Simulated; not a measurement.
Relaxation of a periodic cell of 14 atoms, Ti4HS8Cl (surface 1T-TiS2 monolayer, adsorbate HCl), to a largest force component of 0.08 eV/Å in at most 25 steps.

Method: DFT LDA, scalar-relativistic, plane waves, PAW. Settings: PAW set soft_1, cutoff 420 eV, k mesh 2x2x1, fermi-dirac smearing 0.15 eV, no spin polarisation.

```xyz
14
Lattice="6.8200 0.0000 0.0000 -3.4100 5.9063 0.0000 0.0000 0.0000 14.9000" Properties=species:S:1:pos:R:3:forces:R:3
Ti 0.000 0.000 2.450 0.00 -0.03 -0.01
S 1.705 0.984 3.900 0.01 0.01 -0.69
S 0.000 1.969 1.000 -0.01 0.01 0.72
Ti -1.705 2.953 2.450 -0.02 0.03 -0.07
S 0.000 3.938 3.900 -0.03 -0.01 -0.71
S -1.705 4.922 1.000 0.01 0.00 0.73
Ti 3.410 0.000 2.450 0.01 -0.02 -0.03
S 5.115 0.984 3.900 0.06 -0.10 -0.91
S 3.410 1.969 1.000 0.00 0.00 0.75
Ti 1.705 2.953 2.450 0.05 0.04 0.02
S 3.410 3.938 3.900 -0.08 0.12 -1.07
S 1.705 4.922 1.000 -0.02 0.00 0.71
Cl 4.337 2.506 6.350 0.14 -0.42 0.35
H 4.071 3.676 6.800 -0.12 0.36 0.20
```

**Question.** Where does it end, and by what steps?

**Answer.** The run converged. The threshold is loose, so the end isn't yet a minimum. The force dipped under the threshold on the way, but the program's further checks kept it going. Limits of this set-up: coarse k mesh, slab without dipole correction, no dispersion correction for a molecule that may bind weakly, PAW files made for another functional. After 21 steps the energy has fallen by 0.457 eV; H14 moved furthest, 1.34 Å.

```json
{"step": "0", "energy less start (eV)": "0.0000", "largest force component (eV/Å)": "1.073", "accepted": "yes"}
{"step": "1", "energy less start (eV)": "-0.2773", "largest force component (eV/Å)": "0.156", "accepted": "yes"}
{"step": "2", "energy less start (eV)": "-0.2917", "largest force component (eV/Å)": "0.294", "accepted": "yes"}
{"step": "3", "energy less start (eV)": "-0.2947", "largest force component (eV/Å)": "0.175", "accepted": "yes"}
{"step": "4", "energy less start (eV)": "-0.2993", "largest force component (eV/Å)": "0.085", "accepted": "yes"}
{"step": "5", "energy less start (eV)": "-0.3069", "largest force component (eV/Å)": "0.480", "accepted": "yes"}
{"step": "6", "energy less start (eV)": "-0.3176", "largest force component (eV/Å)": "0.773", "accepted": "yes"}
{"step": "7", "energy less start (eV)": "-0.3498", "largest force component (eV/Å)": "0.421", "accepted": "yes"}
{"step": "8", "energy less start (eV)": "-0.3789", "largest force component (eV/Å)": "0.202", "accepted": "yes"}
{"step": "9", "energy less start (eV)": "-0.3958", "largest force component (eV/Å)": "0.053", "accepted": "yes"}
{"step": "10", "energy less start (eV)": "-0.3959", "largest force component (eV/Å)": "0.053", "accepted": "yes"}
{"step": "11", "energy less start (eV)": "-0.4010", "largest force component (eV/Å)": "0.076", "accepted": "yes"}
{"step": "12", "energy less start (eV)": "-0.4049", "largest force component (eV/Å)": "0.207", "accepted": "yes"}
{"step": "13", "energy less start (eV)": "-0.4134", "largest force component (eV/Å)": "0.084", "accepted": "yes"}
{"step": "14", "energy less start (eV)": "-0.4193", "largest force component (eV/Å)": "0.084", "accepted": "yes"}
{"step": "15", "energy less start (eV)": "-0.4252", "largest force component (eV/Å)": "0.105", "accepted": "yes"}
{"step": "16", "energy less start (eV)": "-0.4324", "largest force component (eV/Å)": "0.074", "accepted": "yes"}
{"step": "17", "energy less start (eV)": "-0.4324", "largest force component (eV/Å)": "0.074", "accepted": "yes"}
{"step": "18", "energy less start (eV)": "-0.4425", "largest force component (eV/Å)": "0.085", "accepted": "yes"}
{"step": "19", "energy less start (eV)": "-0.4503", "largest force component (eV/Å)": "0.126", "accepted": "yes"}
{"step": "20", "energy less start (eV)": "-0.4539", "largest force component (eV/Å)": "0.086", "accepted": "yes"}
{"step": "21", "energy less start (eV)": "-0.4568", "largest force component (eV/Å)": "0.041", "accepted": "yes"}
```

```xyz
14
Lattice="6.8200 0.0000 0.0000 -3.4100 5.9063 0.0000 0.0000 0.0000 14.9000" Properties=species:S:1:pos:R:3
Ti 0.021 0.008 2.507
S 1.874 1.097 3.907
S 0.106 2.084 1.103
Ti -1.452 3.075 2.499
S 0.102 3.998 3.902
S -1.594 5.005 1.131
Ti 3.476 0.190 2.503
S 5.227 1.075 3.881
S 3.484 2.033 1.102
Ti 1.821 3.002 2.501
S 3.499 4.055 3.902
S 1.858 5.007 1.112
Cl 3.515 2.078 6.717
H 3.520 3.008 5.783
```

Whether the end is a true minimum wasn't checked by a vibrational analysis.

The run took 64 s on 1 thread of AMD EPYC 9R45 96-Core Processor (Zen 5) (shared host), peak memory 0.74 GiB.
